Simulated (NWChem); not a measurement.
|  | SMILES | formula | geometry optimised at |
|---|---|---|---|
| A | [SH][HfH2][SH] | HfH4S2 | PBE0/def2-SVP |
| B | [F][TiH2][F] | TiH2F2 | PBE0/def2-SVP |
| C | [SH][GeH2][SH] | GeH4S2 | PBE0/def2-SVP |
| D | [F][ZrH2][F] | ZrH2F2 | PBE0/def2-SVP |

Question: Rank by static isotropic polarisability, lowest first, as NWChem gives it at B3LYP/def2-SVPD; def2 core potentials past Kr. Flexible species stand in one conformer each, which need not be the lowest.

Answer: B (39.2 bohr³), D (44.6 bohr³), C (77.5 bohr³), A (91.0 bohr³)
